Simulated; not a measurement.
The numbers below are computed, except where a source is named.
All-electron atom: Fr XIX in [Xe] 4f14 5d1 (the NIST ground configuration).

Level of theory: non-relativistic Kohn-Sham, LDA (Slater exchange, Perdew-Wang correlation), spin-unpolarised, spherical densities, point nucleus; relativity is left out, which matters for an element this heavy (a radial shooting solver on a logarithmic mesh with Libxc functionals).

Energy parts (eV):
| part | energy |
|---|---|
| total | -608451.01 |
| kinetic | 608288.55 |
| electron-nucleus | -1419367.34 |
| Hartree | 212809.53 |
| exchange-correlation | -10181.75 |

Orbitals (lengths in bohr, moments of r in powers of bohr; r(max) is where P^2 peaks):
| orbital | occ. | eigenvalue (eV) | <1/r> | r(max) | <r> | <r^2> |
|---|---|---|---|---|---|---|
| 1s | 2 | -89724.71 | 86.40 | 0.01155 | 0.01740 | 0.0004043 |
| 2s | 2 | -15666.61 | 20.44 | 0.06259 | 0.07296 | 0.006235 |
| 2p | 6 | -15141.71 | 20.48 | 0.04846 | 0.06156 | 0.004584 |
| 3s | 2 | -4127.740 | 8.001 | 0.1698 | 0.1825 | 0.03792 |
| 3p | 6 | -3873.704 | 7.966 | 0.1593 | 0.1733 | 0.03469 |
| 3d | 10 | -3398.367 | 7.912 | 0.1244 | 0.1505 | 0.02638 |
| 4s | 2 | -1259.517 | 3.587 | 0.3729 | 0.3929 | 0.1736 |
| 4p | 6 | -1144.841 | 3.510 | 0.3701 | 0.3933 | 0.1751 |
| 4d | 10 | -931.6439 | 3.355 | 0.3584 | 0.3917 | 0.1762 |
| 4f | 14 | -638.5791 | 3.100 | 0.3079 | 0.3834 | 0.1720 |
| 5s | 2 | -513.3663 | 1.722 | 0.7633 | 0.7884 | 0.6909 |
| 5p | 6 | -468.0157 | 1.652 | 0.7855 | 0.8150 | 0.7405 |
| 5d | 1 | -387.5042 | 1.509 | 0.8360 | 0.8762 | 0.8608 |

The highest occupied level is 5d at -387.50 eV. The electron density at the nucleus is 4.737e+05 e/bohr^3. The density falls to 0.001 e/bohr^3 at r = 1.86 bohr. Summed over all electrons, <r^2> = 12.84 bohr^2, which gives a Langevin (diamagnetic) susceptibility term of -10.2 x 10^-6 cm^3/mol. Virial ratio -V/T = 2.00027.

Timing: the calculation behind this needed 0.15 s (wall time) on one thread (processor not recorded).
